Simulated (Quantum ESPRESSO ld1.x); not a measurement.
All-electron atom: the fermium ion Fm47+ in [Kr] 4d10 4f7. Calculated with ld1.x of Quantum ESPRESSO 7.5: Dirac Kohn-Sham, PBEsol, spin-unpolarised, spherical densities, point nucleus; open shells are shared between the two j in proportion to 2j + 1.

Unscreened Slater integrals over Kohn-Sham orbitals (cm^-1). Large and small components are both included. Empty in this configuration: 5p1/2, 5p3/2, 5s1/2.

integral          value
F0(5p3/2,5p3/2)  367790
F2(5p3/2,5p3/2)  194340
F0(5p3/2,5p1/2)  382990
G2(5p3/2,5p1/2)  186130
F0(5p3/2,5s1/2)  383970
G1(5p3/2,5s1/2)  241930
F0(5p3/2,4f7/2)  449140
F2(5p3/2,4f7/2)  151120
G2(5p3/2,4f7/2)   41584
G4(5p3/2,4f7/2)   40854
F0(5p3/2,4f5/2)  450500
F2(5p3/2,4f5/2)  149650
G2(5p3/2,4f5/2)   40993
G4(5p3/2,4f5/2)   40218
F0(5p1/2,5p1/2)  401780
F0(5p1/2,5s1/2)  402890
G1(5p1/2,5s1/2)  274060
F0(5p1/2,4f7/2)  481400
G4(5p1/2,4f7/2)   50748
F0(5p1/2,4f5/2)  482980
G2(5p1/2,4f5/2)   52652
F0(5s1/2,5s1/2)  404120
F0(5s1/2,4f7/2)  483040
G3(5s1/2,4f7/2)   52906
F0(5s1/2,4f5/2)  484580
G3(5s1/2,4f5/2)   51926
F0(4f7/2,4f7/2)  720310
F2(4f7/2,4f7/2)  385720
F4(4f7/2,4f7/2)  252810
F6(4f7/2,4f7/2)  185340
F0(4f7/2,4f5/2)  725490
F2(4f7/2,4f5/2)  387570
F4(4f7/2,4f5/2)  253800
G2(4f7/2,4f5/2)  382290
G4(4f7/2,4f5/2)  250500
G6(4f7/2,4f5/2)  183620
F0(4f5/2,4f5/2)  730830
F2(4f5/2,4f5/2)  389640
F4(4f5/2,4f5/2)  254970

Time and hardware: the run behind this took 0.76 s of wall time on one thread (processor not recorded).
